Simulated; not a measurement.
Values are calculated unless marked as measured or tabulated.
Q: These are the eigenvalues of the occupied orbitals of an atom or ion with whole-number occupations (eV). Code: a radial shooting solver on a logarithmic mesh with Libxc functionals. Model: non-relativistic Kohn-Sham, PBE, spin-polarised, spherical densities, point nucleus.

1s down: -116164.8
1s up: -116164.8
2s up: -21726.47
2s down: -21725.89
2p up: -21117.92
2p down: -21117.59
3s up: -6744.083
3s down: -6735.661
3p up: -6444.501
3p down: -6436.903
3d up: -5886.503
3d down: -5881.131
4s up: -2801.088
4s down: -2793.835
4p up: -2659.377
4p down: -2652.015
4d up: -2397.170
4d down: -2389.333
4f up: -2041.445
4f down: -2031.917

Which element is it, and in what charge state? The configuration may be excited. Open shells, if any, are filled with parallel spins first.

A: Z = 98, californium, charge +42: Cf42+ in [Kr] 4d10 4f10. The list shows which subshells hold electrons but not how many an open one holds; the 1s level, -4269 hartree, gives Z - s = 92.4 by -(Z - s)^2/2, which with screening narrows Z to a few neighbours, and the depths of the outer levels then fix element, charge and occupations together.

Cost: the calculation behind this took 0.18 s of wall time on one thread (processor not recorded).
